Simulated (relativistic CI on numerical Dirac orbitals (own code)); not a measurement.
**Slater and spin-orbit integrals, At27+**

Method of calculation: Dirac-Coulomb-Breit CI, orbitals from a KLI potential per configuration, model QED (radiative potential, 1s self-energy scaled to tabulated hydrogen-like ionisation energies), unscaled Slater integrals (own radial code, finite nucleus).

Slater integrals F^k, G^k are unscaled and averaged over j, outside the closed core [Ar] 3d10; ζ comes from projecting the Hamiltonian with its Breit term on Σ l·s of the shell.

- 4s2.4p6.4d10.4f12: F^2(4f,4f) = 267760, F^4(4f,4f) = 173410, F^6(4f,4f) = 126440, ζ(4f) = 15783 cm⁻¹; <r>(4f) = 0.3858, <r^2>(4f) = 0.1724 (bohr units).
- 4s2.4p6.4d10.4f11.5s: F^2(4f,4f) = 270410, F^4(4f,4f) = 175240, F^6(4f,4f) = 127810, ζ(4f) = 16122, G^3(4f,5s) = 40023 cm⁻¹; <r>(4f) = 0.3827, <r^2>(4f) = 0.1695, <r>(5s) = 0.6884, <r^2>(5s) = 0.5279 (bohr units).
- 4s2.4p6.4d10.4f10.5s2: F^2(4f,4f) = 273220, F^4(4f,4f) = 177190, F^6(4f,4f) = 129280, ζ(4f) = 16465 cm⁻¹; <r>(4f) = 0.3794, <r^2>(4f) = 0.1664 (bohr units).

Averages of the first 10 configurations, taken without configuration mixing, which lowers the lowest level and can move excited configurations by several eV; other configurations of the list can lie among them:

```
          Configuration  Parity  States  Average energy above the lowest level (eV)
      4s2.4p6.4d10.4f12    even      91                                         8.9
   4s2.4p6.4d10.4f11.5s     odd     728                                       116.4
  4s2.4p6.4d10.4f10.5s2    even    1001                                       234.8
       4s2.4p6.4d9.4f13     odd     140                                       319.6
   4s2.4p6.4d10.4f11.5p    even    2184                                       203.7
4s2.4p6.4d10.4f10.5s.5p     odd   12012                                       318.9
       4s2.4p6.4d8.4f14    even      45                                       632.7
      4s2.4p5.4d10.4f13    even      84                                       614.5
    4s2.4p6.4d9.4f12.5s    even    1820                                       425.4
   4s2.4p6.4d10.4f11.5f    even    5096                                       425.0
```

The calculation behind this needed 1.8 s on one thread (processor not recorded).
